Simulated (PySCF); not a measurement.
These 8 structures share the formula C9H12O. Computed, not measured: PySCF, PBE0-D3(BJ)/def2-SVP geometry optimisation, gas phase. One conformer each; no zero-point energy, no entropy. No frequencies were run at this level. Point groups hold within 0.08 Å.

Task: Order them by energy at this level, lowest first, and give relative energies in kcal/mol.
A. `[CH3:1][CH2:2][O:3][C@H:4]1[C@H:5]2[CH:6]=[CH:7][C@@H:8]1[CH:9]=[CH:10]2` with C1–C2–O3–C4 175°, C2–O3–C4–C5 75°
B. `[CH3:1][CH2:2][O:3][c:4]1[cH:5][cH:6][cH:7][cH:8][c:9]1[CH3:10]` with C1–C2–O3–C4 180°, C2–O3–C4–C5 0° (2-methylphenetole)
C. `[CH3:1][O:2][c:3]1[cH:4][c:5]([CH3:6])[cH:7][c:8]([CH3:9])[cH:10]1` with C1–O2–C3–C4 1° (3,5-dimethylanisole)
D. `[CH3:1][CH2:2][CH2:3][c:4]1[cH:5][cH:6][cH:7][c:8]([OH:9])[cH:10]1` with C1–C2–C3–C4 63°, C2–C3–C4–C5 -101°, C7–C8–O9–H 0° (3-propylphenol)
E. `[CH3:1][O:2][CH2:3][CH2:4][c:5]1[cH:6][cH:7][cH:8][cH:9][cH:10]1` with C1–O2–C3–C4 -77°, O2–C3–C4–C5 -177°, C3–C4–C5–C6 91° (2-phenylethyl methyl ether)
F. `[CH3:1][CH2:2][CH2:3][C:4]1=[CH:5][C@@H:6]2[CH:7]=[CH:8][C@H:9]1[O:10]2` with C1–C2–C3–C4 179°, C2–C3–C4–C5 114°
G. `[CH3:1][O:2][c:3]1[cH:4][cH:5][cH:6][c:7]([CH3:8])[c:9]1[CH3:10]` with C1–O2–C3–C4 1° (2,3-dimethylanisole)
H. `[CH3:1][O:2][c:3]1[cH:4][c:5]([CH3:6])[cH:7][cH:8][c:9]1[CH3:10]` with C1–O2–C3–C4 -1° (2,5-dimethylanisole)

Result: D (0.0), B (5.9), H (6.7), G (7.3), C (7.4), E (17.4), A (58.1), F (62.0).

As drawn, the lowest has an aromatic ring and an O–H bond, which the highest lacks; the highest has a C=C bond outside aromatic rings, which the lowest lacks. Neighbours under 2.5 kcal/mol apart (CCOc1ccccc1C and COc1cc(C)ccc1C; COc1cc(C)ccc1C and COc1cccc(C)c1C; COc1cccc(C)c1C and COc1cc(C)cc(C)c1) can change places with a better method, another conformer or zero-point energy.

```csv
SMILES,E (Eh),E rel (kcal/mol),dipole (D),point group,"A, B, C (MHz)"
CCCc1cccc(O)c1,-424.62975,0.0,1.05,C1,"2359, 842.4, 719.0"
CCOc1ccccc1C,-424.62033,5.9,1.42,Cs,"2472, 920.8, 679.5"
COc1cc(C)ccc1C,-424.61912,6.7,1.46,–,"1863, 1165, 726.6"
COc1cccc(C)c1C,-424.61806,7.3,0.88,Cs,"2210, 1112, 750.3"
COc1cc(C)cc(C)c1,-424.61789,7.4,1.19,–,"1741, 1098, 682.3"
COCCc1ccccc1,-424.60199,17.4,1.10,C1,"3889, 610.1, 556.2"
CCO[C@H]1[C@H]2C=C[C@@H]1C=C2,-424.53719,58.1,1.02,C1,"3033, 910.2, 883.9"
CCCC1=C[C@@H]2C=C[C@H]1O2,-424.53097,62.0,2.13,C1,"3171, 826.2, 773.7"
```

Time and hardware: 8 timed runs behind this (PBE0-D3(BJ)/def2-SVP geometry optimisation; inputs of 22 atoms) took 72 s to 6.1 min of wall time each (median 2.7 min), on one thread of various AMD EPYC and Intel Xeon processors (where recorded). Some hosts were shared with other jobs.
